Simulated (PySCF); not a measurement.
Computed XPS line lists of a few unrelated compounds.

Computed with delta-SCF UKS SCAN, pcX-2 on the ionised atom, pcseg-1 elsewhere, spin-free X2C in PySCF 2.14.0. Geometries: PBE0-D3(BJ)/def2-SVP; isolated species, one conformer each.

Line lists (1s up to Mg, 2p3/2 beyond, nothing for Ge; areas count atoms within a level, one atom standing for each set equivalent by bonding):
1. C 1s: 291.19 (area 1), 291.58 (area 1), 291.85 (area 1), 293.50 (area 1), 294.10 (area 1) eV; N 1s: 405.39 eV; F 1s: 693.43 (area 1), 693.65 (area 1) eV
2. C 1s: 290.05 (area 1), 290.65 (area 1), 290.74 (area 1), 292.04 (area 1), 295.68 (area 1) eV; O 1s: 537.59 eV; F 1s: 693.08 (area 1), 693.09 (area 1) eV; Si 2p3/2: 106.85 eV
3. N 1s: 404.92 eV; F 1s: 690.82 eV
4. C 1s: 290.76 (area 1), 291.21 (area 1), 291.77 (area 1) eV; Cl 2p3/2: 206.18 eV

Structures:
A. `Fc1cccnc1F`
B. `C/C=C/Cl`
C. `FC(F)C[Si@@H]1CCCO1`
D. `[NH2][GeH]([NH2])[F]`

Problem. Which list belongs to which compound?

Solution. 
- 1 = A: no other candidate has this set of levels. C 1s: 291.19 aromatic CH carbon, 291.58 aromatic CH carbon, 291.85 aromatic CH next to a ring nitrogen, 293.50 aromatic C–F carbon, 294.10 aromatic C–F carbon; N 1s: 405.39 pyridine-type nitrogen; F 1s: 693.43 aryl fluorine, 693.65 aryl fluorine.
- 2 = C: no other candidate has this set of levels. C 1s: 290.05 sp3 carbon bound to silicon, 290.65 sp3 carbon bound to silicon, 290.74 ring CH2 carbon, 292.04 sp3 carbon bound to oxygen, 295.68 CHF2 carbon; O 1s: 537.59 silyl ether oxygen; F 1s: 693.08 fluorine of a CF2 group, 693.09 fluorine of a CF2 group; Si 2p3/2: 106.85 oxygen-bound silicon.
- 3 = D: no other candidate has this set of levels. N 1s: 404.92 nitrogen bonded to Ge and 2 H (×2); F 1s: 690.82 fluorine bonded to Ge.
- 4 = B: no other candidate has this set of levels. C 1s: 290.76 alkene CH carbon, 291.21 allylic carbon, 291.77 vinylic C–Cl carbon; Cl 2p3/2: 206.18 vinyl chlorine.

2p3/2 and 2p1/2 are the ΔSCF energy of one spin-free 2p hole plus the eigenvalues of a spin–orbit and ligand-field matrix of the shell.

Timing: 4 timed runs behind this (inputs of 9 to 19 atoms) took 9.3 s to 2.4 min of wall time each, on one thread of Arm Neoverse V1 or Intel Xeon 6975P-C (where recorded). Some hosts were shared with other jobs, which can slow a run.
